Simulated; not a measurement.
The numbers below are computed, except where a source is named.
Problem. The mean radii <r> (bohr) of the occupied orbitals of an atom or ion are listed with their occupations. Level of theory: Dirac Kohn-Sham, LB94 model potential, spin-unpolarised, spherical densities, finite nucleus; Fermi nuclear charge, rms radius of each element as measured or else 0.836 A^(1/3) + 0.57 fm (a radial shooting solver on a logarithmic mesh with Libxc functionals).

| orbital | occ. | <r> |
|---|---|---|
| 1s1/2 | 2 | 0.01409 |
| 2s1/2 | 2 | 0.05836 |
| 2p1/2 | 2 | 0.04733 |
| 2p3/2 | 4 | 0.05729 |
| 3s1/2 | 2 | 0.1506 |
| 3p1/2 | 2 | 0.1415 |
| 3p3/2 | 4 | 0.1586 |
| 3d3/2 | 4 | 0.1369 |
| 3d5/2 | 6 | 0.1420 |
| 4s1/2 | 2 | 0.3080 |
| 4p1/2 | 2 | 0.3033 |
| 4p3/2 | 4 | 0.3302 |
| 4d3/2 | 4 | 0.3176 |
| 4d5/2 | 2 | 0.3250 |

Name the element and its charge. Open shells, if any, fill j = l - 1/2 first.

Solution. Z = 90, thorium, charge +48: Th48+ in [Kr] 4d6. The 1s radius gives Z: for a bare nucleus <r> = (2 gamma + 1)/(2Z) with gamma = sqrt(1 - (Z/c)^2), 0.01393 bohr for Z = 90, and screening makes it slightly larger (0.01409 here). The occupations add up to 42, and the charge is Z minus that.

Timing: the run behind this took 0.11 s on one thread (processor not recorded).
